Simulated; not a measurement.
Total energies of Cu(IH)(NCS) (C₄H₄CuN₃S) from the program at PBE0-D4/def2-TZVP, gas phase (1 Eh = 27.2114 eV = 2625.5 kJ/mol). The reference geometry is relaxed at PBE-D4/def2-SVP.

```json
{"state": "charge 0 singlet", "geometry": "reference", "energy (Eh)": "-2357.24865"}
{"state": "charge 1 doublet", "geometry": "reference", "energy (Eh)": "-2356.97666"}
{"state": "charge 1 doublet", "geometry": "relaxed at PBE-D4/def2-SVP", "energy (Eh)": "-2356.97763"}
{"state": "free Cu atom (doublet)", "geometry": "–", "energy (Eh)": "-1640.24417"}
{"state": "free C atom (triplet)", "geometry": "–", "energy (Eh)": "-37.80537"}
{"state": "free N atom (quartet)", "geometry": "–", "energy (Eh)": "-54.54382"}
{"state": "free H atom (doublet)", "geometry": "–", "energy (Eh)": "-0.50104"}
{"state": "free S atom (triplet)", "geometry": "–", "energy (Eh)": "-397.97371"}
```

**Question.** Work out the vertical ionisation energy to the doublet.

**Answer.** E(charge 1 doublet) − E(charge 0 singlet) = -2356.97666 − (-2357.24865) = 0.27199 Eh = 7.40 eV. For comparison, −ε of the highest occupied level is 5.48 eV at this level, 1.92 eV less.

**Question.** How much does the charge 1 doublet relax, and what is the adiabatic ionisation energy?

**Answer.** Relaxation: -2356.97666 − (-2356.97763) = 0.00097 Eh = 0.03 eV. Adiabatic ionisation energy: 0.27102 Eh = 7.37 eV, without zero-point energy. 

**Question.** What is the binding energy per atom against free atoms?

**Answer.** Atoms: 1 × (-1640.24417) + 4 × (-37.80537) + 3 × (-54.54382) + 4 × (-0.50104) + 1 × (-397.97371) = -2355.07498 Eh. Binding: -2355.07498 − (-2357.24865) = 2.17367 Eh = 59.15 eV, or 4.55 eV for each of 13 atoms (no zero-point energy, no counterpoise term).

Cost: 3 timed runs behind this (PBE0-D4/def2-TZVP single point; inputs of 13 atoms) took 3.4 to 16 s of wall time each, on 4 threads of AMD EPYC 9B45. Launch command: `dft run in.yaml --threads 4 --pin off --events-out ev --progress --plain --max-ram 4787MiB`. The hosts were shared, so the times are rough. The program was a development build.
